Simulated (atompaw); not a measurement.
## Cutoff test, berkelium, PAW (atompaw)

```json
{"Element": "berkelium (Bk)", "Generator": "atompaw 4.2.0.5", "Type": "PAW", "Functional": "LDA (PW92)", "Relativity": "scalar-relativistic", "Frozen core": "[Xe] 4f14 5d10", "Valence charge": "19", "Reference configuration": "5f9 6s2 6p6 6d0 7s2 7p0", "Partial waves": "6s (bound); 7s (bound); 6p (bound); 7p (bound, empty); 6d (bound, empty); 6d channel at 4.8 Ry; 5f (bound); 5f channel at 0.1 Ry", "Local potential": "bessel scheme, radius 2.20 bohr", "Core correction": "smooth core density matched at 2.85 bohr", "Augmentation charge": "besselshape compensation charge, radius 2.70 bohr; PAW radius 3.00 bohr; waves and projectors: bloechl"}
```

The pseudo-atom Hamiltonian at the reference potential is diagonalised in spherical Bessel functions j_l(qr) that vanish at 20 bohr, with q² up to the cutoff. All-electron valence levels (Ry): 6s -4.0221, 7s -0.3041, 6p -1.7588, 7p -0.0699, 6d -0.0792, 5f -0.2746.

**Question.** How do the lowest levels (Ry) of each channel move with the cutoff, and are there ghosts?

**Answer.**

```tsv
cutoff (Ry)	s #1	s #2	s #3	p #1	p #2	d #1	f #1	f #2	Σ f·Δε (mRy)
8	-3.9800	-0.2990	0.0051	-1.7046	-0.0636	-0.0720	-0.0356	0.1012	2570.3
12	-4.0181	-0.3039	0.0044	-1.7530	-0.0690	-0.0787	-0.2002	0.1006	712.5
18	-4.0219	-0.3041	0.0044	-1.7586	-0.0698	-0.0792	-0.2591	0.1005	140.9
25	-4.0220	-0.3041	0.0044	-1.7588	-0.0698	-0.0792	-0.2726	0.1004	18.2
35	-4.0221	-0.3041	0.0044	-1.7588	-0.0698	-0.0792	-0.2745	0.1004	0.9
45	-4.0221	-0.3041	0.0044	-1.7588	-0.0698	-0.0792	-0.2746	0.1004	0.1
400	-4.0221	-0.3041	0.0044	-1.7588	-0.0698	-0.0792	-0.2746	0.1004	0.0
```

Result: no extra level below or beside the all-electron valence levels (s, p, d, f tested); 10 mRy is reached at 30 Ry and 1 mRy at 35 Ry.

Timing: the atompaw run behind this took 23 s (wall time) on one thread (processor not recorded).
